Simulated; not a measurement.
Reactions of C2H5BOSi (`BC1=C[SiH2]O1`).

Isolated molecules relaxed with PBE0-D4/def2-TZVP; ΔE leaves out vibrations. CCSD(T)/CBS is the MP2 limit (def2-TZVPP, def2-QZVPP) plus CCSD(T) − MP2 in def2-TZVPP, frozen cores. This one scheme is used for every species. DFT in def2-TZVPP. One conformer a species, not always the lowest.

| reaction | ωB97X-V (kJ/mol) | r2SCAN-D4 (kJ/mol) |
| --- | --- | --- |
| `BC1=C[SiH2]O1` + `B[SiH2]O` → `BO[SiH2]B` + `C1=C[SiH2]O1` | -123 | -119 |
| `BC1=C[SiH2]O1` + `FC([SiH3])S` → `BSC(F)[SiH3]` + `C1=C[SiH2]O1` | -74 | -77 |
| `BC1=C[SiH2]O1` + `N[SiH](F)F` → `BN[SiH](F)F` + `C1=C[SiH2]O1` | -114 | -112 |
| `BC1=C[SiH2]O1` + `N[SiH]1CN1` → `BN[SiH]1CN1` + `C1=C[SiH2]O1` | -118 | -117 |
| `BC1=C[SiH2]O1` + `CB[SiH2]S` → `BS[SiH2]BC` + `C1=C[SiH2]O1` | -71 | -76 |
| `BC1=C[SiH2]O1` + `CN[SiH3]` → `BN(C)[SiH3]` + `C1=C[SiH2]O1` | -127 | -127 |

(1) Give the CCSD(T)/CBS values in the same order. (Estimate.)

Largest T1 diagnostic: 0.014, for `BSC(F)[SiH3]`.

## Answers

(1) The program gave: -119, -73, -111, -115, -72, -127 kJ/mol.

Wall times of runs on species here: PBE0-D4/def2-TZVP vibrational analysis (12 runs), 49 s to 3.8 min each. They ran on 2 to 4 threads of various AMD EPYC, Arm Neoverse and Intel Xeon processors (where recorded). Some shared hosts; development build.
